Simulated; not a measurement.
Consider the redistribution: `C=C[SiH](C)F` + `N#[C][Ge]([F])([F])[Cl]` → `C=C[SiH](F)C#N` + `[CH3][Ge]([F])([F])[Cl]`.

Gas-phase electronic energies from the program, PBE0-D4/def2-TZVP geometries. CBS: MP2 limit from def2 TZ/QZ plus the TZ coupled-cluster correction, frozen cores. Functionals use def2-TZVPP. B3LYP here is the variant with VWN-RPA as its local correlation; programs differ in this. HSE06 is defined as in plane-wave codes. For Ge outer-core shells are correlated without core-valence functions, which leaves a few kJ/mol of doubt a bond. Scalar relativity is left out up to krypton. Each species was taken in one conformer, which may not be the lowest.

| level | ΔE (kJ/mol) | difference from CCSD(T)/CBS |
| --- | --- | --- |
| PBE-D4 | -52.3 | 3.6 |
| revPBE-D4 | -50.5 | 5.4 |
| BLYP-D4 | -54.6 | 1.3 |
| r2SCAN-D4 | -54.6 | 1.3 |
| B97M-V | -50.4 | 5.5 |
| PBE0-D4 | -53.1 | 2.8 |
| r2SCANh-D4 | -54.8 | 1.1 |
| r2SCAN0-D4 | -54.9 | 1.0 |
| HSE06-D4 | -53.1 | 2.8 |
| BHLYP-D4 | -56.1 | -0.2 |
| CAM-B3LYP-D4 | -55.0 | 0.9 |
| ωB97X-V | -52.9 | 3.0 |
| ωB97M-V | -52.8 | 3.1 |
| B2PLYP | -53.6 | 2.3 |
| PBE-QIDH | -51.9 | 4.0 |
| PBE | -52.7 | 3.2 |
| revPBE | -52.3 | 3.6 |
| BLYP | -55.5 | 0.4 |
| PBE0 | -53.5 | 2.4 |
| B3LYP | -56.1 | -0.2 |
| r2SCAN0 | -55.1 | 0.8 |
| HSE06 | -53.4 | 2.5 |
| BHLYP | -56.5 | -0.6 |
| CAM-B3LYP | -55.3 | 0.6 |
| LC-ωPBE | -52.1 | 3.8 |
| RPA@PBE/def2-TZVPP | -47.1 | 8.8 |
| HF/def2-SVP | -56.6 | -0.7 |
| MP2/def2-SVP | -45.2 | 10.7 |
| CCSD/def2-SVP | -45.9 | 10.0 |
| CCSD(T)/def2-SVP | -44.8 | 11.1 |
| HF/def2-TZVPP | -55.5 | 0.4 |
| MP2/def2-TZVPP | -50.3 | 5.6 |
| SCS-MP2/def2-TZVPP | -49.7 | 6.2 |
| CCSD/def2-TZVPP | -50.0 | 5.9 |
| CCSD(T)/def2-TZVPP | -49.0 | 6.9 |
| HF/def2-QZVPP | -55.6 | 0.3 |
| SCS-MP2/def2-QZVPP | -53.3 | 2.6 |
| HF/CBS(def2) | -55.6 | 0.3 |
| MP2/CBS(def2) | -57.2 | -1.3 |
| CCSD/CBS(def2) | -56.9 | -1.0 |
| CCSD(T)/CBS | -55.9 | 0 |

Largest T1 diagnostic among the species: 0.013.

Leaving LDA and LC-ωPBE aside and taking each functional with its dispersion term where it has one, the values spread over 5.7 kJ/mol, from BHLYP-D4 to B97M-V. In def2-TZVPP, CCSD(T) changes the Hartree–Fock value by +6.4 kJ/mol (the triples alone add +1.0 kJ/mol) and MP2 changes it by +5.2 kJ/mol. At CCSD(T), def2-SVP lies +11.1 kJ/mol from the extrapolated value and def2-TZVPP +6.9 kJ/mol.

CCSD(T)/CBS has its own doubt, a few kJ/mol and more with outer-core shells, so smaller differences from it don't rank the levels.

Wall-clock times of runs on species here (6 to 12 atoms): revPBE-D4/def2-TZVPP single point (4 runs), 0.9 to 2.6 s each; PBE0-D4/def2-TZVPP single point (4 runs), 1.5 to 7.5 s each; r2SCAN-D4/def2-TZVPP single point (4 runs), 1.9 to 28 s each; r2SCANh-D4/def2-TZVPP single point (4 runs), 2.2 to 41 s each; wB97M-V/def2-TZVPP single point (4 runs), 4.6 to 12 s each; CCSD(T)/def2-TZVPP single point (4 runs), 38 s to 3.2 min each. They ran on 4 threads of various Arm Neoverse and Intel Xeon processors (where recorded). Some hosts were shared with other jobs. The program was a development build.
